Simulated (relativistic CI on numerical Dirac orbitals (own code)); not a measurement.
Sensitivity of the levels of No⁴⁰⁺ to α and to the nuclear radius

These numbers are calculated, not measured: Dirac-Coulomb-Breit CI, orbitals from a KLI potential per configuration, derivatives by finite differences, unscaled Slater integrals, QED left out (own radial code, finite nucleus).

CI space (outside the closed core [Kr] 4d10): 4f14.5s2, 4f14.5s.5p, 4f14.5p2, 4f14.5s.5d, 4f14.5s.5f, 4f14.5d2, 4f12.5s2.5p2, 4f14.5p.5d. Levels of other configurations are missing.

With x = (α/α₀)² − 1 an excitation energy changes as ω = ω₀ + qx; K = 2q/ω₀ is the relative enhancement. Terms are leading LS components, so labels can repeat. The field-shift factor is F = δν/δ⟨r²⟩ for the transition from the lowest level.

Lowest level 4f14.5s2 1S_0.

| Level | ω₀ (cm⁻¹) | q (cm⁻¹) | F (GHz/fm²) |
| --- | --- | --- | --- |
| 4f14.5s.5p 3P°_0 | 657536 | 190000 | -9380 |
| 4f14.5s.5p 3P°_1 | 709852 | 207700 | -9420 |
| 4f14.5p2 3P_0 | 1486766 | 417300 | -18900 |
| 4f14.5s.5p 3P°_2 | 1843678 | 2.025e+06 | -11200 |
| 4f14.5s.5p 1P°_1 | 1945646 | 2.003e+06 | -11100 |
| 4f14.5p2 3P_1 | 2623082 | 2.225e+06 | -20600 |
| 4f14.5p2 1D_2 | 2633812 | 2.222e+06 | -20300 |
| 4f14.5s.5d 3D_1 | 3000668 | 2.087e+06 | -11100 |
| 4f14.5s.5d 3D_2 | 3027269 | 2.095e+06 | -11200 |
| 4f14.5s.5d 3D_3 | 3213867 | 2.316e+06 | -11100 |
| 4f14.5s.5d 1D_2 | 3262932 | 2.319e+06 | -11300 |
| 4f14.5p.5d 3F°_2 | 3696721 | 2.301e+06 | -20600 |
| 4f14.5p.5d 3D°_1 | 3801830 | 2.287e+06 | -20600 |
| 4f14.5p2 3P_2 | 3822909 | 4.01e+06 | -22200 |
| 4f14.5p2 1S_0 | 3872943 | 4.033e+06 | -22300 |
| 4f14.5p.5d 3P°_2 | 3966510 | 2.522e+06 | -20600 |
| 4f14.5p.5d 3F°_3 | 3968786 | 2.524e+06 | -20500 |
| 4f14.5s.5f 3F°_3 | 4582672 | 2.378e+06 | -11400 |
| 4f14.5s.5f 3F°_2 | 4584945 | 2.324e+06 | -11000 |
| 4f14.5s.5f 3F°_4 | 4635729 | 2.392e+06 | -11100 |
| 4f14.5s.5f 1F°_3 | 4659593 | 2.428e+06 | -11400 |
| 4f14.5p.5d 3D°_2 | 4919955 | 4.104e+06 | -22300 |
| 4f14.5p.5d 3P°_0 | 4937652 | 4.108e+06 | -22300 |

At this charge energies of transitions that change n are usually good to better than 1 %, and those within a shell (Δn = 0) to a few per cent.

Problem. Which transition from the lowest level has the largest |K|?

Solution. 4f14.5s.5p 3P°_2 at 1843678 cm⁻¹, K = 2.2.
